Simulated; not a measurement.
Values are calculated unless marked as measured or tabulated.
Species: Db7+. Configuration: [Rn] 5f12.

Level of theory: scalar-relativistic Kohn-Sham, LDA (Slater exchange, Perdew-Wang correlation), spin-unpolarised, spherical densities, point nucleus (a radial shooting solver on a logarithmic mesh with Libxc functionals).

Energy parts (eV):
| part | energy |
|---|---|
| total | -1074545.16 |
| kinetic | 1365220.95 |
| electron-nucleus | -2804545.79 |
| Hartree | 380611.89 |
| exchange-correlation | -15832.21 |

Orbitals (lengths in bohr, moments of r in powers of bohr; <r^-3> diverges for s and p1/2; r(max) is where P^2 peaks):
| orbital | occ. | eigenvalue (eV) | <r> | <r^2> | r(max) | <r^-3> |
|---|---|---|---|---|---|---|
| 1s | 2 | -162358.2 | 0.01100 | 0.0001743 | 0.006172 | - |
| 2s | 2 | -32125.20 | 0.04620 | 0.002560 | 0.03866 | - |
| 2p | 6 | -25094.75 | 0.04522 | 0.002516 | 0.03477 | 85480 |
| 3s | 2 | -8515.542 | 0.1200 | 0.01653 | 0.1109 | - |
| 3p | 6 | -6622.923 | 0.1279 | 0.01902 | 0.1176 | 21880 |
| 3d | 10 | -5334.048 | 0.1173 | 0.01607 | 0.09689 | 2101 |
| 4s | 2 | -2407.506 | 0.2567 | 0.07441 | 0.2458 | - |
| 4p | 6 | -1794.296 | 0.2837 | 0.09136 | 0.2704 | 6161 |
| 4d | 10 | -1303.405 | 0.2928 | 0.09850 | 0.2729 | 552.5 |
| 4f | 14 | -823.1130 | 0.2805 | 0.09104 | 0.2314 | 128.9 |
| 5s | 2 | -653.7513 | 0.5133 | 0.2946 | 0.4946 | - |
| 5p | 6 | -453.0571 | 0.5877 | 0.3876 | 0.5598 | 1680 |
| 5d | 10 | -279.4809 | 0.6699 | 0.5086 | 0.6194 | 129.8 |
| 5f | 12 | -119.1738 | 0.8483 | 0.8407 | 0.7123 | 19.78 |
| 6s | 2 | -177.0528 | 1.072 | 1.278 | 1.004 | - |
| 6p | 6 | -124.5772 | 1.302 | 1.886 | 1.204 | 328.2 |

The highest occupied level is 5f at -119.17 eV. For comparison, the ionisation energy in NIST's Atomic Spectra Database is 126 eV (theoretical). In exact Kohn-Sham theory the highest level is minus the ionisation energy, but local and semilocal functionals leave it too shallow, through self-interaction and a potential that decays too fast; potentials with the right tail come closer. The density falls to 0.001 e/bohr^3 at r = 2.72 bohr.

Beside tabulated values, note that spin-unpolarised runs miss the spin-polarisation part of the exchange energy of open shells, and scalar-relativistic runs lack spin-orbit coupling.

The calculation behind this took 0.18 s on one thread (processor not recorded).
